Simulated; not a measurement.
`BN(C)[SiH2]F` + `BNC` → `BN(B)C` + `CN[SiH2]F`  (ligand exchange at a B–N bond)

Program: an electronic-structure code. Geometries: PBE0-D4/def2-TZVP. ΔE: electronic, gas phase. CBS: MP2 limit from def2 TZ/QZ plus the TZ coupled-cluster correction, frozen cores. This one scheme is used for every species. Functionals use def2-TZVPP. Each species was taken in one conformer, which may not be the lowest.

`BN(C)[SiH2]F`:

```xyz
12

B    -1.213    0.656   -0.884
N    -0.120    0.128   -0.186
C     1.258    0.425   -0.572
Si   -0.347   -0.920    1.175
F     0.231   -0.217    2.490
H    -2.320    0.394   -0.514
H    -1.019    1.354   -1.839
H     1.261    1.031   -1.478
H     1.776    0.976    0.217
H     1.818   -0.495   -0.766
H    -1.784   -1.182    1.367
H     0.459   -2.150    0.989
```

`BNC`:

Cartesian coordinates in Å:
```
B -0.397 -1.351 -0.022
N 0.434 -0.253 -0.153
C 0.091 1.129 0.089
H -1.530 -1.182 0.329
H 0.042 -2.439 -0.262
H 1.388 -0.391 -0.448
H -0.951 1.185 0.402
H 0.711 1.565 0.878
H 0.212 1.737 -0.813
```

`BN(B)C`:

Z-matrix (Å, degrees):
```
C
N 1 1.464
H 1 1.089 2 110.1
H 1 1.092 2 110.7 3 120.2
H 1 1.092 2 110.7 3 -120.1
B 2 1.420 1 118.9 3 -179.7
B 2 1.418 1 120.4 3 0.3
H 6 1.198 2 119.1 1 0.0
H 6 1.192 2 119.1 1 -180.0
H 7 1.198 2 119.3 1 -0.0
H 7 1.193 2 118.9 1 180.0
```

`CN[SiH2]F`:

Z-matrix (Å, degrees):
```
C
N 1 1.449
H 1 1.096 2 112.9
H 1 1.094 2 111.2 3 122.0
H 1 1.092 2 109.4 3 -119.7
Si 2 1.693 1 125.5 3 98.3
H 2 1.007 1 113.9 3 -65.7
F 6 1.606 2 114.8 1 -76.1
H 6 1.481 2 108.5 1 41.1
H 6 1.480 2 108.0 1 165.7
```

```
        level  ΔE (kcal/mol)
         PBE0            9.9
HF/def2-TZVPP            6.7
```

(1) What does CCSD(T)/CBS give? (An estimate is asked.)

Largest T1 diagnostic among the species: 0.012.

## Answers

(1) Computed: +9.5 kcal/mol. The listed levels differ from it by 0.4, -2.8 kcal/mol.

From PBE to PBE0 (25 % exact exchange), in def2-TZVPP and without D4, ΔE moves by −0.9 kcal/mol. In def2-TZVPP, CCSD(T) changes the Hartree–Fock value by +3.1 kcal/mol (the triples alone add +0.5 kcal/mol) and MP2 changes it by +2.8 kcal/mol.

CCSD(T)/CBS has its own doubt, a few kJ/mol and more with outer-core shells, so smaller differences from it don't rank the levels.

Wall times of runs on species here (9 to 12 atoms): PBE0-D4/def2-TZVPP single point (4 runs), 0.85 to 3.2 s each on 2 to 4 threads; CCSD(T)/def2-TZVPP single point (4 runs), 5.5 s to 2.9 min each on 2 to 4 threads, plus one NVIDIA H100 GPU for 2 of the runs; PBE0-D4/def2-TZVP relaxation (4 runs), 4.7 to 42 s each on 2 to 4 threads; PBE0-D4/def2-TZVP vibrational analysis (3 runs), 28 s to 3.2 min each on 2 to 4 threads. They ran on various AMD EPYC and Arm Neoverse processors. The hosts and some GPUs were shared, so the times are rough. The program was a development build.
